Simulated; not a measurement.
Task: Coherent X-ray form factor from a spherical all-electron density. Calculated with a radial shooting solver on a logarithmic mesh with Libxc functionals: scalar-relativistic Kohn-Sham, PBE, spin-unpolarised, spherical densities, point nucleus.

sin(theta)/lambda (1/angstrom)  f0 (electrons)
0.05                                    71.851
0.1                                     71.409
0.15                                    70.684
0.2                                     69.692
0.25                                    68.457
0.3                                     67.006
0.4                                     63.580
0.5                                     59.679
0.6                                     55.563
0.8                                     47.527
1                                       40.563
1.25                                    33.684
1.5                                     28.389
2                                       20.789

The species is in the configuration that NIST lists as its ground one. Which atom or ion scatters so?

Result: The nobelium ion No30+, [Xe] 4f14 5d4. Extrapolating in s^2 from the first two rows gives f0(0) = 72.0, near the electron count 72; among species with that count, the fall with angle is slower the higher Z, and the table is that of Z = 102; from so few rows the species is fixed only to a neighbour or two.

The calculation behind this took 0.15 s of wall time on one thread (processor not recorded).
